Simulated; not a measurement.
Reactions of C2H5BS (`CBC=S`).

Isolated molecules relaxed with PBE0-D4/def2-TZVP; ΔE leaves out vibrations. CCSD(T)/CBS adds triple-zeta CCSD(T) − MP2 to the extrapolated MP2 energy (def2 sets, frozen cores). This one scheme is used for every species. DFT in def2-TZVPP. For Se outer-core shells are correlated without core-valence functions, which leaves a few kJ/mol of doubt a bond. Scalar relativity is left out up to krypton. One conformer a species, not always the lowest. Close contacts that the SMILES don't draw, and that count in the energies: S···B 2.17 Å in `BC=S`.

```csv
reaction,PBE-D4 (eV),B2PLYP (eV)
`CBC=S` + `C[SiH](O)Cl` → `C[SiH](Cl)OC=S` + `BC`,0.59,0.52
`CBC=S` + `O[SiH](F)[SeH]` → `CO[SiH](F)[SeH]` + `BC=S`,1.04,1.06
`CBC=S` + `C[SiH2]N` → `CBN[SiH2]C` + `C=S`,-1.02,-1.16
`CBC=S` + PH₃ → `CBP` + `C=S`,0.05,-0.02
`CBC=S` + `C[SiH2]O` → `CBC[SiH2]O` + `C=S`,0.18,0.07
`CBC=S` + `N[SiH3]` → `[SiH3]NC=S` + `BC`,-0.01,-0.06
`CBC=S` + CH₄ → `CBC` + `C=S`,0.41,0.26
`CBC=S` + `OC1(O)BC1` → `COC1(O)BC1` + `BC=S`,0.88,0.89
```

Q: Give the CCSD(T)/CBS values in the same order. (Best estimate.)

A: The calculation gave: 0.61, 1.08, -1.19, -0.05, 0.02, 0.03, 0.24, 0.90 eV.

Largest T1 diagnostic: 0.021, for `BC=S`.

Wall-clock times of runs on species here (4 to 15 atoms): PBE-D4/def2-TZVPP single point (20 runs), 0.3 to 4.2 s each; PBE0-D4/def2-TZVP vibrational analysis (18 runs), 1.7 s to 3.6 min each. They ran on 2 to 4 threads of various AMD EPYC, Arm Neoverse and Intel Xeon processors (where recorded). Some hosts were shared, and the program was a development build.
